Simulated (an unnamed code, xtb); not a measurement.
Breaking the As1–H2 bond in AsH3 (SMILES [AsH3]) (multiplicity 1 held, fragments rigid). Energies count from the point at 1.525 Å.
Geometry at that point (charge 0, multiplicity 1):
```xyz
4

As     0.0004     0.0004     0.0708
H     -0.2814     1.2323    -0.7831
H     -0.9371    -0.8619    -0.7681
H      1.2044    -0.3827    -0.7836
```

R- and RO- levels are restricted; in cc, def2 and unpolarised 6-31G sets they are followed outwards from rest. U- levels take the lowest unrestricted solution at each point, which mixes spins at long bonds. Active spaces are followed from a long bond inwards. Curves can end on different states.

Cores are frozen in the correlated methods. Filled d and f shells under p-block atoms count as core.

Codes used: unnamed code (Gaussian orbitals); xtb for the GFN methods. Each number belongs to the level named beside it. The GFN methods have no spin term and hold the electronic entropy of 300 K.

```
level                                  energy at R = 4.881 Å (kcal/mol)
-------------------------------------  --------------------------------
GFN2-xTB                                                          92.30
U-HF/cc-pVDZ                                                      55.47
R-MP2/cc-pVDZ                                                       [?]
R-SCS-MP2/cc-pVDZ                                                   [?]
U-SCS-MP2/cc-pVDZ                                                 73.55
U-CCSD/cc-pVDZ                                                    74.02
R-CCSDT/cc-pVDZ                                                   74.78
FIC-NEVPT4(SD) on CASSCF(2,2)/cc-pVDZ                             73.75
FIC-MRCISD+Q on CASSCF(2,2)/cc-pVDZ                               74.53
```

### Question
Some entries are withheld; supply them.

### Answer

- R-MP2/cc-pVDZ, energy at R = 4.881 Å (kcal/mol): 97.37
- R-SCS-MP2/cc-pVDZ, energy at R = 4.881 Å (kcal/mol): 84.35

Both lie well above FIC-MRCISD+Q (74.53 kcal/mol) because perturbation theory on one closed-shell determinant fails at so long a bond; they are not the bond's true energy.

Doubts at one or more of the structures used: a spin-contaminated determinant (U-HF/cc-pVDZ, U-SCS-MP2/cc-pVDZ, U-CCSD/cc-pVDZ); a restricted determinant that unrestricted orbitals would lower (R-MP2/cc-pVDZ, R-SCS-MP2/cc-pVDZ, R-CCSDT/cc-pVDZ); other coupled-cluster roots lie near (R-CCSDT/cc-pVDZ); T1 above 0.05 (R-CCSDT/cc-pVDZ).

The unnamed code is a quantum-chemistry and plane-wave program.
